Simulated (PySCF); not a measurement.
Ga(H)(OH)2(OH2) (GaH5O3), SMILES O.[OH][GaH][OH] (of its parts, which are bonded in the computed structure), neutral, multiplicity 1.

Geometry: ωB97X-D3(BJ)/def2-SVP. Other conformers were not sampled.

The numbers are results of PySCF with HF/def2-TZVP, not measurements.

The molecule is in vacuum.

```json
{
 "total_energy": "-2150.92513 hartree",
 "point_group": "Cs",
 "highest_occupied_level": "-11.94 eV",
 "lowest_empty_level": "3.10 eV",
 "orbital_gap": "15.04 eV",
 "dipole_moment": "1.12 D",
 "quadrupole, principal values (traceless, Buckingham form, about the centre of nuclear charge)": "-11.31, 4.68, 6.64 D·Å",
 "mean_static_polarisability": "35.6 bohr³ (5.28 Å³)",
 "polarisability_principal_values": "31.4, 36.9, 38.5 bohr³"
}
```
